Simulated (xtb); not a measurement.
xtb input:

```bash
xtb mol.xyz --gfn 2 --sp --chrg 1 --uhf 1
```
mol.xyz:
```
5

Cu    -0.03571283    -0.22167885     0.14645567
Cl     0.11241081     1.51136477    -1.00961733
O     -0.16108842    -1.85683623     1.23845008
H      0.15219239    -1.77130001     2.14737479
H      0.26120321    -2.63852454     0.86130475
```

Q: Predict the final energy.

A: -13.06913 Eh (GFN2-xTB).
